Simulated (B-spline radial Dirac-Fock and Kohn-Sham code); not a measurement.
## Auger decay of the 3p3/2 hole in Es⁵⁺

System: Es⁵⁺, configuration [Rn] 5f8.

Input of the calculation (task.json; shells as n, l, electrons):

```json
{"items": [{
  "Z": 99,
  "q": 5,
  "cfg": [[1, 0, 2], [2, 0, 2], [2, 1, 6], [3, 0, 2], [3, 1, 6], [3, 2, 10], [4, 0, 2], [4, 1, 6], [4, 2, 10], [4, 3, 14], [5, 0, 2], [5, 1, 6], [5, 2, 10], [5, 3, 8], [6, 0, 2], [6, 1, 6]],
  "A": 252,
  "rrms": 5.8505,
  "do": ["binding", "quiet", "decay"],
  "holes": ["K", "L1", "L2", "L3", "M1", "M2", "M3", "M4", "M5", "N1", "N2", "N3", "N4", "N5", "N6", "N7"]
}]}
```

Command: `python xray_run.py task.json out`

Level of theory: independent-particle rates on relativistic LDA orbitals of the hole state (multipoles up to L = 3, Coulomb Auger matrix elements, transition energies from Dirac-Fock); an atomic code on a B-spline grid. Kinetic energies are configuration averages from the vacuum level; the two-hole energies are estimated from single-hole states.

```
transition  kinetic energy (eV)  width (meV)  share (%)
   M3-M5N6                201.2         2900       25.1
   M3-M5N7                220.9         3520       30.5
   M3-M4O3                277.5          149        1.3
   M3-M5O1                350.9          344        3.0
   M3-M5O2                433.3          378        3.3
   M3-M5O3                526.0          350        3.0
   M3-M5O4                650.0          121        1.0
   M3-M5O5                664.6          183        1.6
   M3-M5P1                750.0         73.1        0.6
   M3-M5P2                779.6         71.0        0.6
   M3-M5P3                798.8         62.7        0.5
   M3-M5O6                801.1          134        1.2
   M3-M5O7                803.5          152        1.3
   M3-N1N3               1923.7         90.4        0.8
   M3-N2N3               2114.0          118        1.0
   M3-N3N3               2468.9          142        1.2
   M3-N3N4               2775.6          217        1.9
   M3-N3N5               2842.3          277        2.4
   M3-N2N7               2903.8         76.1        0.7
   M3-N3N6               3243.2          218        1.9
   M3-N3N7               3261.3          247        2.1
   M3-N4N7               3566.4         71.0        0.6
   M3-N6N7               4034.1          264        2.3
   M3-N7N7               4052.2          105        0.9
```

Coster-Kronig rates are the weakest part of this model and often come out 1.5 to 2.5 times too large. The listed channels hold 89 % of the non-radiative rate. Summed by principal shells, of 11.6 eV in all: MMN 55.5 %, MNN 18.7 %, MMO 17.4 %, MNO 5.1 %, MMP 2.2 %, MNP 0.5 %.
